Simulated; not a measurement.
Reactions of `[OH][Ti]([OH])([OH])[OH]`.

Program: an electronic-structure code. Geometries: PBE0-D4/def2-TZVP. ΔE: electronic, gas phase. CCSD(T)/CBS is the MP2 limit (def2-TZVPP, def2-QZVPP) plus CCSD(T) − MP2 in def2-TZVPP, frozen cores. DFT in def2-TZVPP. def2 core potentials past Kr. For Br, Ga, Ge, In, Sn, Ti outer-core shells are correlated without core-valence functions, which leaves a few kJ/mol of doubt a bond. Scalar relativity is left out up to krypton. One conformer a species, not always the lowest.

```tsv
reaction	ωB97M-V (kJ/mol)	B2PLYP (kJ/mol)	MP2/CBS(def2) (kJ/mol)	CCSD(T)/CBS(def2) (kJ/mol)
`[OH][Ti]([OH])([OH])[OH]` + `[F][Ge][Br]` → `[OH][Ti]([OH])([OH])[Br]` + `[OH][Ge][F]`	-8	-12	-19	-11
`[OH][Ti]([OH])([OH])[OH]` + `CC(C)OB(O)F` → `CC(C)[O][Ti]([OH])([OH])[OH]` + `OB(O)F`	-8	-12	-17	-15
`[OH][Ti]([OH])([OH])[OH]` + `CC1=CC(C(F)(F)F)=[O+][Ga-]([CH3])([CH3])[O]1` → `CC1=CC(C(F)(F)F)=[O+][Ti-]([OH])([OH])([OH])[O]1` + `[CH3][Ga]([CH3])[OH]`	56	54	48	43
`[OH][Ti]([OH])([OH])[OH]` + `CC1=CC(C)=[O+][Sn-]([OH])[O]1` → `CC1=CC(C)=[O+][Ti-]([OH])([OH])([OH])[O]1` + `[OH][Sn][OH]`	32	28	30	23
`[OH][Ti]([OH])([OH])[OH]` + `C[CH2][In]([NH2])[Cl]` → `[NH2][Ti]([OH])([OH])[OH]` + `C[CH2][In]([OH])[Cl]`	43	41	41	39
`[OH][Ti]([OH])([OH])[OH]` + `BOCN` → `[NH2][Ti]([OH])([OH])[OH]` + `BOCO`	70	71	70	67
`[OH][Ti]([OH])([OH])[OH]` + `O[SiH](O)O[Si](F)(F)F` → `[OH][Ti]([OH])([OH])[F]` + `O[SiH](O)O[Si](O)(F)F`	-24	-19	-13	-14
```

Largest T1 diagnostic: 0.024, for `[NH2][Ti]([OH])([OH])[OH]`.

Wall-clock times of runs on species here (3 to 23 atoms): PBE0-D4/def2-TZVPP single point (21 runs), 0.65 to 23 s each on 2 to 11 threads, plus one NVIDIA H100 GPU for 9 of the runs; PBE0-D4/def2-TZVP vibrational analysis (13 runs), 14 s to 3.3 min each on 2 to 8 threads, plus one NVIDIA H100 GPU for one of the runs. They ran on various AMD EPYC, Arm Neoverse and Intel Xeon processors (where recorded). Some hosts and some GPUs were shared, and the program was a development build.
